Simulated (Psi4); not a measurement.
H$_{4}$F$_{4}$In$_{2}$N$_{2}$, charge -1, doublet, geometry from GFN2-xTB of the parent state (such geometries of metal compounds can be far from the true shape) (a state made from the parent by changing its charge; the spin is typed, not shown lowest) (core potentials on In) (a gas-phase anion, which may not be bound at this level); Psi4 with R2SCAN/def2-SV(P).

The Psi4 input:
```
memory 2 GB

molecule {
-1 2
  In    1.56389616   -0.04330387   -0.02879173
  In   -1.56408826    0.04285958    0.00786582
  N     0.04319448    1.51177027    0.12094135
  H     0.05621208    2.22544126   -0.60486864
  H     0.06431755    1.98102118    1.02549019
  F     2.56810892   -0.04653020    1.63043589
  F     2.29397651   -0.09324177   -1.82320195
  N    -0.03897875   -1.50041145    0.21484884
  H    -0.06954289   -2.26512670   -0.45622904
  H    -0.03686636   -1.90247141    1.15154361
  F    -2.52698443    0.12001552    1.68930790
  F    -2.33890299    0.00902241   -1.76777493
}

set basis def2-sv(p)
set reference uks

energy('r2scan')
print_variables()
```

**Question.** Write the output that Psi4 gives for this input, abridged.

**Answer.** 
```
   => Loading Basis Set <=

    Name: DEF2-SV(P)
    Role: ORBITAL
    Keyword: BASIS

    !!!  WARNING: ECP capability is in beta. Please check occupations closely.  !!!

         ---------------------------------------------------------
                                   SCF
               by Justin Turney, Rob Parrish, Andy Simmonett
                          and Daniel G. A. Smith
                              UKS Reference
         ---------------------------------------------------------

  ==> Geometry <==

    Molecular point group: c1
    Full point group: C1

    Geometry (in Angstrom), charge = -1, multiplicity = 2:

       Center              X                  Y                   Z               Mass
    ------------   -----------------  -----------------  -----------------  -----------------
         IN           1.563958440357    -0.043135880358    -0.023668871139   114.903878776000
         IN          -1.564025979643     0.043027569642     0.012988678861   114.903878776000
         N            0.043256760357     1.511938259642     0.126064208861    14.003074004430
         H            0.056274360357     2.225609249642    -0.599745781139     1.007825032230
         H            0.064379830357     1.981189169642     1.030613048861     1.007825032230
         F            2.568171200357    -0.046362210358     1.635558748861    18.998403162730
         F            2.294038790357    -0.093073780358    -1.818079091139    18.998403162730
         N           -0.038916469643    -1.500243460358     0.219971698861    14.003074004430
         H           -0.069480609643    -2.264958710358    -0.451106181139     1.007825032230
         H           -0.036804079643    -1.902303420358     1.156666468861     1.007825032230
         F           -2.526922149643     0.120183509642     1.694430758861    18.998403162730
         F           -2.338840709643     0.009190399642    -1.762652071139    18.998403162730

  Running in c1 symmetry.

  Rotational constants: A =      0.05394  B =      0.01540  C =      0.01354 [cm^-1]
  Rotational constants: A =   1616.98718  B =    461.54924  C =    406.04509 [MHz]
  Nuclear repulsion =  733.000251805075436

  Charge       = -1
  Multiplicity = 2
  Electrons    = 97
  Nalpha       = 49
  Nbeta        = 48

  ==> Algorithm <==

  SCF Algorithm Type is DF.
  DIIS enabled.
  MOM disabled.
  Fractional occupation disabled.
  Guess Type is SAD.
  Energy threshold   = 1.00e-06
  Density threshold  = 1.00e-06
  Integral threshold = 1.00e-12

  ==> Primary Basis <==

  Basis Set: DEF2-SV(P)
    Blend: DEF2-SV(P)
    Number of shells: 64
    Number of basis functions: 144
    Number of Cartesian functions: 154
    Spherical Harmonics?: true
    Max angular momentum: 2

  Core potential: DEF2-SV(P)
    Number of shells: 8
    Number of ECP primitives: 36
    Number of ECP core electrons: 56
    Max angular momentum: 3

  ==> DFT Potential <==

   => LibXC <=

    Version 7.1.2
    S. Lehtola, C. Steigemann, M. J. T. Oliveira, and M. A. L. Marques,  SoftwareX 7, 1–5 (2018) (10.1016/j.softx.2017.11.002)

   => Composite Functional: R2SCAN <=

    r2SCAN Meta-GGA XC Functional  (0.1021/acs.jpclett.0c02405)
    J. W. Furness, A. D. Kaplan, J. Ning, J. P. Perdew, J. Sun  J. Phys. Chem. Lett.  11, 8208–8215, 2020

    Deriv               =              1
    GGA                 =           TRUE
    Meta                =           TRUE

    Exchange Hybrid     =          FALSE
    MP2 Hybrid          =          FALSE

   => Exchange Functionals <=

    1.0000   XC_MGGA_X_R2SCAN

   => Correlation Functionals <=

    1.0000   XC_MGGA_C_R2SCAN

   => LibXC Density Thresholds  <==

    XC_MGGA_C_R2SCAN:  1.00E-15
    XC_MGGA_X_R2SCAN:  1.00E-11

   => Molecular Quadrature <=

    Radial Scheme          =       TREUTLER
    Pruning Scheme         =           NONE
    Nuclear Scheme         =       TREUTLER

    Blocking Scheme        =         OCTREE
    BS radius alpha        =              1
[...]

   -------------------------
    Irrep   Nso     Nmo
   -------------------------
     A        144     144
   -------------------------
    Total     144     144
   -------------------------

  ==> Iterations <==

                           Total Energy        Delta E     RMS |[F,P]|

   @DF-UKS iter SAD:  -888.51025960693232   -8.88510e+02   0.00000e+00
   @DF-UKS iter   1:  -890.32232089055424   -1.81206e+00   1.05205e-02 DIIS/ADIIS
   @DF-UKS iter   2:  -888.36054495411099    1.96178e+00   1.71622e-02 DIIS/ADIIS
   @DF-UKS iter   3:  -891.23491797551299   -2.87437e+00   1.28763e-03 DIIS/ADIIS
   @DF-UKS iter   4:  -891.24455214468219   -9.63417e-03   9.32085e-04 DIIS/ADIIS
   @DF-UKS iter   5:  -891.25071763605888   -6.16549e-03   4.64270e-04 DIIS/ADIIS
   @DF-UKS iter   6:  -891.25242767907162   -1.71004e-03   6.13659e-05 DIIS
   @DF-UKS iter   7:  -891.25246856245064   -4.08834e-05   1.82550e-05 DIIS
   @DF-UKS iter   8:  -891.25246530096138    3.26149e-06   2.25827e-05 DIIS
   @DF-UKS iter   9:  -891.25247231590924   -7.01495e-06   4.05247e-06 DIIS
   @DF-UKS iter  10:  -891.25247246349625   -1.47587e-07   2.26363e-06 DIIS
   @DF-UKS iter  11:  -891.25247251174960   -4.82534e-08   3.30279e-07 DIIS
  Energy and wave function converged.

  ==> Post-Iterations <==

   Electrons on quadrature grid:
      Nalpha   =   48.9999587438 ; deviation = -4.126e-05
      Nbeta    =   47.9999985977 ; deviation = -1.402e-06
      Ntotal   =   96.9999573416 ; deviation = -4.266e-05

   @Spin Contamination Metric:   1.781669165E-03
   @S^2 Expected:                7.500000000E-01
   @S^2 Observed:                7.517816692E-01
   @S   Expected:                5.000000000E-01
   @S   Observed:                5.000000000E-01

    Orbital Energies [Eh]
    ---------------------

    Alpha Occupied:

[...]
      49A      0.061016

    Alpha Virtual:

[...]
    Beta Occupied:

[...]
    Beta Virtual:

[...]
    Final Occupation by Irrep:
              A
    DOCC [    48 ]
    SOCC [     1 ]
    NA   [    49 ]
    NB   [    48 ]

  @DF-UKS Final Energy:  -891.25247251174960

   => Energetics <=

    Nuclear Repulsion Energy =            733.0002518050754361
    One-Electron Energy =               -2861.1362293813499491
    Two-Electron Energy =                1328.0310384297190467
    DFT Exchange-Correlation Energy =     -91.1475333651943060
    Empirical Dispersion Energy =           0.0000000000000000
    VV10 Nonlocal Energy =                  0.0000000000000000
    Total Energy =                       -891.2524725117496018

  UHF NO Occupations:
  HONO-2 :   47  A 1.9997952
  HONO-1 :   48  A 1.9997489
  HONO-0 :   49  A 1.0000000
  LUNO+0 :   50  A 0.0002511
  LUNO+1 :   51  A 0.0002048
  LUNO+2 :   52  A 0.0001013
  LUNO+3 :   53  A 0.0000626

Computation Completed

Properties will be evaluated at   0.000000,   0.000000,   0.000000 [a0]

Properties computed using the SCF density matrix

 Multipole Moments:

 ------------------------------------------------------------------------------------
     Multipole            Electronic (a.u.)      Nuclear  (a.u.)        Total (a.u.)
 ------------------------------------------------------------------------------------

 L = 1.  Multiply by 2.5417464519 to convert [e a0] to [Debye]
 Dipole X            :         -0.0201926            0.0214624            0.0012698
 Dipole Y            :         -0.0456247            0.0539831            0.0083584
 Dipole Z            :         -1.7765177            2.0365956            0.2600779
 Magnitude           :                                                    0.2602153

 ------------------------------------------------------------------------------------

  Variable Map:
  ----------------------------------------------------------------------------
[...]
  Array Variable Map:
  ----------------------------------------------------------------------------
[...]
[...]
```
